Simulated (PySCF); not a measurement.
**Which basis set comes closest?**

Molecule: 2-fluorophenol (Oc1ccccc1F, C6H5FO).

Molfile (atoms numbered from 1):
```
C6H5FO
     RDKit          3D

 13 13  0  0  0  0  0  0  0  0999 V2000
    2.3350   -0.0403   -0.4303 O   0  0  0  0  0  0  0  0  0  0  0  0
    1.0160   -0.2607   -0.2882 C   0  0  0  0  0  0  0  0  0  0  0  0
    0.4205   -1.4032   -0.8222 C   0  0  0  0  0  0  0  0  0  0  0  0
   -0.9491   -1.6151   -0.6706 C   0  0  0  0  0  0  0  0  0  0  0  0
   -1.7413   -0.6939    0.0133 C   0  0  0  0  0  0  0  0  0  0  0  0
   -1.1568    0.4528    0.5544 C   0  0  0  0  0  0  0  0  0  0  0  0
    0.2027    0.6490    0.3967 C   0  0  0  0  0  0  0  0  0  0  0  0
    0.8094    1.7389    0.9013 F   0  0  0  0  0  0  0  0  0  0  0  0
    2.5485    0.7949    0.0050 H   0  0  0  0  0  0  0  0  0  0  0  0
    1.0541   -2.1146   -1.3550 H   0  0  0  0  0  0  0  0  0  0  0  0
   -1.4006   -2.5145   -1.0945 H   0  0  0  0  0  0  0  0  0  0  0  0
   -2.8133   -0.8628    0.1291 H   0  0  0  0  0  0  0  0  0  0  0  0
   -1.7396    1.1996    1.0968 H   0  0  0  0  0  0  0  0  0  0  0  0
  1  2  1  0
  2  3  2  0
  3  4  1  0
  4  5  2  0
  5  6  1  0
  6  7  2  0
  7  8  1  0
  7  2  1  0
  1  9  1  0
  3 10  1  0
  4 11  1  0
  5 12  1  0
  6 13  1  0
M  END
```

Geometry PBE0-D3(BJ)/def2-SVP throughout; GIAO in PySCF, gas phase, one conformer, non-relativistic; equivalent atoms averaged; functional PBE0.

Reference values (measured; G. Saielli, R. Bini, A. Bagno, Computational 19F NMR. 2. Organic compounds, RSC Adv. 2014, ESI (exp. from Berger-Braun-Kalinowski 1994 and Everett 1995)): δ(F8) = -141.6 ppm vs CFCl3. Computed shifts are taken against CFCl3, calculated as an isolated molecule at each level.

Question: How do the basis sets STO-3G, pcSseg-0, 6-31G, 6-31G*, cc-pVDZ, def2-SVP, pcSseg-1, aug-cc-pVDZ, 6-311+G(2d,p), def2-TZVP, cc-pVTZ, IGLO-III perform against the reference? Times are CPU seconds on shared hosts with different chips, so compare them loosely.

Answer: 
```csv
basis set,functions,F8,abs. error F,core-s
STO-3G,45,-57.2,84.4,4.1
pcSseg-0,82,-175.1,33.5,6.7
6-31G,82,-170.6,29.0,8.2
6-31G*,122,-151.2,9.6,13
cc-pVDZ,137,-145.9,4.3,14
def2-SVP,137,-137.7,3.9,13
pcSseg-1,161,-158.5,16.9,16
aug-cc-pVDZ,229,-147.6,6.0,30
"6-311+G(2d,p)",246,-156.9,15.3,35
def2-TZVP,278,-154.4,12.8,40
cc-pVTZ,310,-151.7,10.1,46
IGLO-III,330,-155.6,14.0,50
```

For 19F the closest is def2-SVP (3.9 ppm) and the furthest STO-3G (84.4 ppm). Where a smaller basis beats a larger one, errors probably cancel. One molecule is a small sample, and vibrational and solvent effects are absent from the calculation.

A small basis that lands close on one nucleus may do so by chance; judge by the trend and by all nuclei.
